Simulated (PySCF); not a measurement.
Compound: C6H10N2.
SMILES: `[H]/N=C\[C@@]12C[C@@H]1[C@@H]2CN`

The closed-shell SCF was solved with PySCF and density fitting under several settings on one GFN2-xTB geometry (grid level 2 and gas phase unless stated).

```tsv
settings	basis functions	SCF cycles	E (Eh)	HOMO (eV)	LUMO (eV)	dipole (D)
PBE0/pcSseg-1	186	14	-343.6123	-6.61	-0.36	2.40
PBE0/def2-SVPD	240	14	-343.4330	-6.71	-0.52	2.38
```

Estimate the row for these settings: X3LYP/6-31++G**, fitting basis def2-qzvpp-jkfit.

```json
{"settings": "X3LYP/6-31++G**, fitting basis def2-qzvpp-jkfit", "basis functions": "204", "SCF cycles": "10", "E (Eh)": "-343.9115", "HOMO (eV)": "-6.50", "LUMO (eV)": "-0.67", "dipole (D)": "2.44"}
```

Over all rows, what range does the HOMO–LUMO gap span?

From 5.83 eV (X3LYP/6-31++G**, fitting basis def2-qzvpp-jkfit) to 6.25 eV (PBE0/pcSseg-1). The functional of the narrowest has 22 % exact exchange, that of the widest 25 % exact exchange.

Compare two rows with the functional PBE0: PBE0/pcSseg-1 and PBE0/def2-SVPD. Which energy is lower, and by how much?

PBE0/pcSseg-1 (186 functions) lies 0.1793 Eh or 113 kcal/mol below PBE0/def2-SVPD (240 functions). The smaller set gives the lower energy; the two sets aren't nested, so the variational bound doesn't order them by size.

Whole jobs, the steps after the SCF included, on one thread of an Arm Neoverse V1, shared host:

```
                                       settings                                                            work after the SCF  wall time  peak memory
                                  PBE0/pcSseg-1               shieldings, ring-centre shieldings, charges and field gradients       25 s     0.83 GiB
                                 PBE0/def2-SVPD             6 singlets by full TDDFT, 2 Tamm–Dancoff triplets, polarisability       41 s     0.91 GiB
X3LYP/6-31++G**, fitting basis def2-qzvpp-jkfit  spin–spin couplings from 18 perturbed nuclei, spin–dipole term for 2 of them       52 s     0.92 GiB
```

Cycle counts include a coarse-grid stage where the run had one. All basis functions are spherical, in the Pople sets too.

Shape of the structure used: `[H]/[N:2]=[CH:3]\[C@@:4]12[CH2:5][C@@H:6]1[C@@H:7]2[CH2:8][NH2:9]`: N2–C3–C4–C5 16°, C6–C7–C8–N9 80°, H–N9–C8–C7 -61°, H–N9–C8–C7 58°.

One conformer stands for the species.
